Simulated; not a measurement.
Program: an electronic-structure code.

input.yaml

```yaml
crystal:
  periodic: [false, false, false]
  atoms:
    - { symbol: Si, position_ang: [0.15294, 0.031262, 0.251783] }
    - { symbol: H, position_ang: [-0.146439, -0.255514, 1.695354] }
    - { symbol: "N", position_ang: [1.863407, 0.231947, 0.174071] }
    - { symbol: H, position_ang: [2.464337, -0.339996, 0.771917] }
    - { symbol: H, position_ang: [2.303153, 0.408934, -0.733056] }
    - { symbol: "N", position_ang: [-0.546055, 1.405575, -0.526214] }
    - { symbol: H, position_ang: [-1.50231, 1.354219, -0.882026] }
    - { symbol: H, position_ang: [-0.312112, 2.344102, -0.194329] }
    - { symbol: Cl, position_ang: [-0.674122, -1.597727, -0.795101] }
basis:
  gaussian: { orbitals: def2-SVP }
hamiltonian:
  xc: pbe
  dispersion: d4
neb:
  order_check: false
  images: 0
  f_tol: 0.05
  max_iterations: 8
  climbing: false
  final_atoms:
    - { symbol: Si, position_ang: [-0.80775229, 0.15019404, 0.5810404] }
    - { symbol: H, position_ang: [1.82349443, -0.0954828, 1.58833993] }
    - { symbol: "N", position_ang: [2.17697251, -0.08522011, 0.62487191] }
    - { symbol: H, position_ang: [1.74961765, -0.86755851, 0.11493027] }
    - { symbol: H, position_ang: [1.86883824, 0.78616103, 0.17856807] }
    - { symbol: "N", position_ang: [-0.81216532, 1.43706545, -0.58710042] }
    - { symbol: H, position_ang: [-0.76588696, 1.31978925, -1.60517617] }
    - { symbol: H, position_ang: [-0.90897751, 2.41704616, -0.30476754] }
    - { symbol: Cl, position_ang: [-0.72134175, -1.47919251, -0.82830744] }
  initial_path:
    images:
      - { positions_ang: [[0.15294, 0.031262, 0.251783], [-0.146439, -0.255514, 1.695354], [1.863407, 0.231947, 0.174071], [2.464337, -0.339996, 0.771917], [2.303153, 0.408934, -0.733056], [-0.546055, 1.405575, -0.526214], [-1.50231, 1.354219, -0.882026], [-0.312112, 2.344102, -0.194329], [-0.674122, -1.597727, -0.795101]] }
      - { positions_ang: [[0.07824536, 0.01359266, 0.12082568], [0.33341639, -0.13927351, 1.56708825], [1.90791576, 0.11815237, 0.34766514], [2.46241575, -0.62277656, 0.54963557], [2.37474573, 0.66943188, -0.18185631], [-0.7046336, 1.44476742, -0.56063666], [-1.69153853, 1.38945477, -0.88399761], [-0.33147182, 2.37732084, -0.41966893], [-0.82629603, -1.66786787, -0.77665613]] }
      - { positions_ang: [[0.00355072, -0.00407668, -0.01013163], [0.81327177, -0.02303301, 1.4388225], [1.95242451, 0.00435774, 0.52125928], [2.46049451, -0.90555712, 0.32735413], [2.44633847, 0.92992975, 0.36934339], [-0.8632122, 1.48395984, -0.59505932], [-1.88076706, 1.42469054, -0.88596922], [-0.35083164, 2.41053968, -0.64500886], [-0.97847007, -1.73800874, -0.75821126]] }
      - { positions_ang: [[-0.40210079, 0.07305868, 0.28545439], [1.3183831, -0.0592579, 1.51358121], [2.06469851, -0.04043119, 0.57306559], [2.10505608, -0.88655782, 0.2211422], [2.15758836, 0.85804539, 0.27395573], [-0.83768876, 1.46051265, -0.59107987], [-1.32332701, 1.37223989, -1.2455727], [-0.62990457, 2.41379292, -0.4748882], [-0.84990591, -1.60860063, -0.79325935]] }
      - { positions_ang: [[-0.80775229, 0.15019404, 0.5810404], [1.82349443, -0.0954828, 1.58833993], [2.17697251, -0.08522011, 0.62487191], [1.74961765, -0.86755851, 0.11493027], [1.86883824, 0.78616103, 0.17856807], [-0.81216532, 1.43706545, -0.58710042], [-0.76588696, 1.31978925, -1.60517617], [-0.90897751, 2.41704616, -0.30476754], [-0.72134175, -1.47919251, -0.82830744]] }
```

Command:

```bash
$ dft run input.yaml --threads 2 --pin off --max-ram 3072MiB --backend cpu --events-out ev --progress --plain --runs-dir out
```

What does the program answer?

The input was rejected before any iteration.

```
Error: 2 input errors — fix all and re-run
  1. invalid value for `neb.images`: must be ≥ 1; got 0
  2. invalid value for `neb.initial_path`: its number of entries is 5 where neb.images is 0 — a listed band holds both endpoints and every movable image in path order, neb.images + 2 = 2 entries, and is never re-spaced: set neb.images to 3, or list 2 entries
```

Time and hardware: a run of the PBE-D4/def2-SVP path search behind this (9 atoms in its input) lasted 0.06 s of wall time on 2 threads of Intel Xeon Platinum 8175M (Skylake/Cascade Lake). The host was shared, and the program was a development build.
